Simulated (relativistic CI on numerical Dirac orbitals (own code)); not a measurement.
Calculated levels, Ts¹¹⁵⁺

Calculated at this level of theory: Dirac-Coulomb-Breit CI, KLI orbitals optimised for each configuration, model QED (radiative potential, 1s self-energy scaled to tabulated hydrogen-like ionisation energies up to Z = 110 and extrapolated), unscaled Slater integrals (own radial code, finite nucleus).

Configurations in the expansion: 1s², 1s2s, 1s2p, 1s3s, 1s3p, 1s3d, 1s4s, 1s4p, 1s4d, 1s4f, 1s5s, 1s5p, 1s5d, 1s5f, 1s5g, 1s6s, 1s6p, 1s6d, 2s². Levels of other configurations are missing.

```csv
No.,Configuration,Term,J,E (eV),%,Landé g
1,1s²,¹S,0,0,100,
2,1s2p,³P°,1,173675,67,0.939
3,1s2s,³S,1,173853,100,1.609
4,1s2p,³P°,0,174041,100,
5,1s2s,¹S,0,174426,100,
6,1s2p,³P°,2,189428,100,1.270
7,1s2p,¹P°,1,189507,67,1.198
8,1s3p,³P°,1,211079,67,0.988
9,1s3s,³S,1,211144,100,1.657
10,1s3p,³P°,0,211166,100,
11,1s3s,¹S,0,211291,100,
12,1s3d,³D,2,215765,60,0.910
13,1s3p,³P°,2,215766,100,1.311
14,1s3d,³D,1,215782,100,0.598
15,1s3p,¹P°,1,215793,67,1.266
16,1s3d,³D,3,216694,100,1.195
17,1s3d,¹D,2,216703,60,1.122
18,1s4p,³P°,1,223382,67,1.004
19,1s4s,³S,1,223409,100,1.673
20,1s4p,³P°,0,223415,100,
21,1s4s,¹S,0,223467,100,
22,1s4p,³P°,2,225306,100,1.326
23,1s4d,³D,2,225306,60,0.925
24,1s4d,³D,1,225314,100,0.623
25,1s4p,¹P°,1,225318,67,1.291
26,1s4f,³F°,3,225704,57,0.924
27,1s4d,³D,3,225704,100,1.211
28,1s4f,³F°,2,225706,100,0.742
29,1s4d,¹D,2,225708,60,1.143
30,1s4f,³F°,4,225886,100,1.153
```

Energies count from the lowest computed level; ° marks odd parity.

The mean weight of the leading LS term, summed over parents, in these 30 levels is 87 %, and that of the leading jj configuration (from the same eigenvectors) 100 %, so jj coupling describes them better and the LS labels are nominal.

At this charge energies of transitions that change n are usually good to better than 1 %, and those within a shell (Δn = 0) to a few per cent.

LS names give the leading component of a level, which can be under half, so a name can repeat, a term be missing and a line seem to break the LS rules.

Cost: a run of the calculation behind this took 1.7 s on one thread (processor not recorded).
